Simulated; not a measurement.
Pd4+, 42 electrons, occupied as [Kr] 4d6.

Calculated with a radial shooting solver on a logarithmic mesh with Libxc functionals: scalar-relativistic Kohn-Sham, LDA (Slater exchange, VWN5 correlation), spin-polarised, spherical densities, finite nucleus; open shells are filled with parallel spins first (spin-orbit coupling, left out, can overturn this in heavy ions); Fermi nuclear charge, rms radius 4.5318 fm.

Energy parts (eV):
part                       energy
total                 -137062.626
kinetic                142131.649
electron-nucleus      -328870.127
Hartree                 53409.765
exchange-correlation    -3733.913

Orbitals (lengths in bohr, moments of r in powers of bohr):
| orbital | occ. | eigenvalue (eV) | <r^2> | <1/r> |
|---|---|---|---|---|
| 1s up | 1 | -24194.13 | 0.001374 | 48.18 |
| 1s down | 1 | -24194.11 | 0.001374 | 48.18 |
| 2s up | 1 | -3585.023 | 0.02261 | 10.93 |
| 2s down | 1 | -3584.207 | 0.02260 | 10.93 |
| 2p up | 3 | -3222.549 | 0.01779 | 10.58 |
| 2p down | 3 | -3221.905 | 0.01778 | 10.58 |
| 3s up | 1 | -694.7453 | 0.1652 | 3.821 |
| 3s down | 1 | -694.1723 | 0.1651 | 3.822 |
| 3p up | 3 | -575.6439 | 0.1671 | 3.643 |
| 3p down | 3 | -575.0216 | 0.1669 | 3.644 |
| 3d up | 5 | -385.9653 | 0.1528 | 3.419 |
| 3d down | 5 | -385.1406 | 0.1525 | 3.420 |
| 4s up | 1 | -144.4312 | 0.9828 | 1.479 |
| 4s down | 1 | -141.2129 | 0.9801 | 1.483 |
| 4p up | 3 | -109.6037 | 1.169 | 1.339 |
| 4p down | 3 | -106.3148 | 1.169 | 1.342 |
| 4d up | 5 | -58.8079 | 1.814 | 1.058 |
| 4d down | 1 | -55.6113 | 1.854 | 1.052 |

The highest occupied level is 4d down at -55.611 eV. For comparison, the ionisation energy in NIST's Atomic Spectra Database is 61 eV (theoretical). In exact Kohn-Sham theory the highest level is minus the ionisation energy, but local and semilocal functionals leave it too shallow, through self-interaction and a potential that decays too fast; potentials with the right tail come closer. Summed over all electrons, <r^2> = 22.91 bohr^2, which gives a Langevin (diamagnetic) susceptibility term of -18.1 x 10^-6 cm^3/mol. Spin moment in Bohr magnetons: 4.

Time and hardware: the run behind this needed 0.16 s of wall time on one thread (processor not recorded).
